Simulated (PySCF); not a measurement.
# Static response to an electric field

Species: Ga(PH3)Me3, C₃H₁₂GaP.
Cartesian coordinates in Å at the PBE0-D3(BJ)/def2-SVP level; atoms count from 1:
```
atom  x, y, z in Å
Ga1    0.0015   -0.0048   -0.5174
P2     0.0000   -0.0162    2.1111
H3     0.6505    1.0403    2.8031
H4     0.5890   -1.0920    2.8280
H5    -1.2272    0.0277    2.8259
C6     1.9769    0.0062   -0.7636
H7     2.2011   -0.0484   -1.8427
H8     2.4667   -0.8610   -0.2924
H9     2.4504    0.9240   -0.3810
C10   -0.9957    1.7027   -0.7498
H11   -1.0347    1.9534   -1.8235
H12   -0.5103    2.5508   -0.2410
H13   -2.0367    1.6340   -0.3963
C14   -0.9815   -1.7123   -0.7985
H15   -1.9770   -1.7097   -0.3264
H16   -0.4235   -2.5875   -0.4295
H17   -1.1392   -1.8617   -1.8802
```

Level: wB97X-D/def2-SVPD (PySCF), static field, nuclei fixed, core orbitals frozen in the response. The polarisability tensor in these axes (au):

```
x    95.73  -0.05   0.02
y    -0.05  95.59   0.05
z     0.02   0.05 102.99
```

Give the principal values, the mean and the anisotropy Δα = √{½[(α1 − α2)² + (α2 − α3)² + (α1 − α3)²]}.

Principal values 95.58, 95.75 and 102.99 au; mean 98.11 au = 14.54 Å³ = 16.18 × 10⁻⁴⁰ C²·m²/J; Δα = 7.33 au (7 % of the mean).

What is the dipole moment, and where does it point?

(0.01, -0.01, 3.25) D, 3.25 D in size, pointing from the negative to the positive side. Measured along this direction, the outermost atoms are H17, H7 and H11 at the negative end and H4, H5 and H3 at the positive end.

What would n − 1 = 2πNα be for an ideal gas of these molecules at 273.15 K and 1 atm, electronic part alone?

N = p/kT = 2.6868 × 10¹⁹ cm⁻³, so n − 1 = 2π × N × 14.54 × 10⁻²⁴ cm³ = 2454 × 10⁻⁶ at long wavelengths.

Traceless (Buckingham) quadrupole moment about the centre of nuclear charge: eigenvalues?

-5.16, -5.14, 10.30 D·Å. The values depend on the origin, since the dipole doesn't vanish. The electronic extent ⟨r²⟩ about the same centre is 1014 bohr², a root-mean-square distance of 1.93 Å for the 76 electrons.

What molar refraction does this α imply?

Lorentz–Lorenz: R = (4π/3)N_A α = 2.5225 cm³/(mol·Å³) × 14.54 Å³ = 36.7 cm³/mol, in the limit of long wavelengths.

Rayleigh depolarisation ratio (linearly polarised light, static tensor)?

ρ = 3Δα²/(45ᾱ² + 4Δα²) = 161.4/(433109 + 215.2) = 0.000372.

In a dilute gas of rigid molecules at 350 K, how does the orientational term μ²/3kT compare with the electronic polarisability?

In Gaussian units μ²/3kT = 72.81 Å³ against 14.54 Å³, a ratio of 5.01; the Debye molar polarisation (4π/3)N_A(α + μ²/3kT) is 220.3 cm³/mol, leaving out the vibrational part.

Geometry: PBE0-D3(BJ)/def2-SVP; no solvent, vibrations or thermal averaging. The calculation is non-relativistic, for gallium too.

The TDDFT wB97X-D/def2-SVPD run behind this (17 atoms in its input) needed 51 s (wall time) on one thread of Intel Xeon Platinum 8488C, with a peak memory of 1 GiB. The host was shared, so the time is rough.
